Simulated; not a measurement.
The cluster Ti2C2, 4 atoms. Hardware: 2 threads of Arm Neoverse V1 on a shared host.

The 6-31G sets use Cartesian d functions.

**Question.** How many basis functions does each of these runs have, and roughly what does it cost? r2SCAN-D4/def2-TZVP, charge 0 quintet, energy, from earlier orbitals; B3LYP-D4/def2-TZVP, charge 0 triplet, energy, from earlier orbitals; B3LYP-D4/def2-TZVP, charge 0 singlet, energy, from earlier orbitals; r2SCAN-D4/def2-TZVP, charge 0 singlet, energy, from earlier orbitals; PBE0-D4/def2-SVP, charge 0 quintet, relaxation, 32 steps; r2SCAN0-D4/def2-TZVP, charge 0 triplet, energy, from earlier orbitals; PBE-D4/def2-SVP, charge 0 singlet, energy, from earlier orbitals; HSE06-D4/def2-TZVP, charge 0 singlet, energy, from earlier orbitals; PBE-D4/def2-TZVP, charge 0 quintet, energy, from earlier orbitals; PBE0-D4/def2-TZVP, charge 0 quintet, energy, from earlier orbitals; B3LYP-D4/6-31G, charge 0 singlet, energy; HF/6-31G, charge 0 triplet, energy.

**Answer.** Other jobs shared the machine, so times can vary by a factor of up to 3. A dash marks memory too small to be measured apart from the calling script's.

```csv
run,functions,fitting or Cholesky vectors,wall time,peak host memory (GiB)
"PBE-D4/def2-SVP, charge 0 singlet, energy, from earlier orbitals",90,1076,3 s,–
"B3LYP-D4/6-31G, charge 0 singlet, energy",76,1062,3.8 s,–
"B3LYP-D4/def2-TZVP, charge 0 singlet, energy, from earlier orbitals",152,1286,6 s,–
"HSE06-D4/def2-TZVP, charge 0 singlet, energy, from earlier orbitals",152,1292,6 s,–
"HF/6-31G, charge 0 triplet, energy",76,1062,8.5 s,–
"r2SCAN-D4/def2-TZVP, charge 0 singlet, energy, from earlier orbitals",152,1186,9 s,–
"PBE-D4/def2-TZVP, charge 0 quintet, energy, from earlier orbitals",152,1186,19 s,–
"PBE0-D4/def2-TZVP, charge 0 quintet, energy, from earlier orbitals",152,1292,36 s,0.74
"B3LYP-D4/def2-TZVP, charge 0 triplet, energy, from earlier orbitals",152,1286,36 s,0.73
"r2SCAN-D4/def2-TZVP, charge 0 quintet, energy, from earlier orbitals",152,1186,48 s,–
"r2SCAN0-D4/def2-TZVP, charge 0 triplet, energy, from earlier orbitals",152,1292,76 s,0.81
"PBE0-D4/def2-SVP, charge 0 quintet, relaxation, 32 steps",90,1129,13 min,–
```
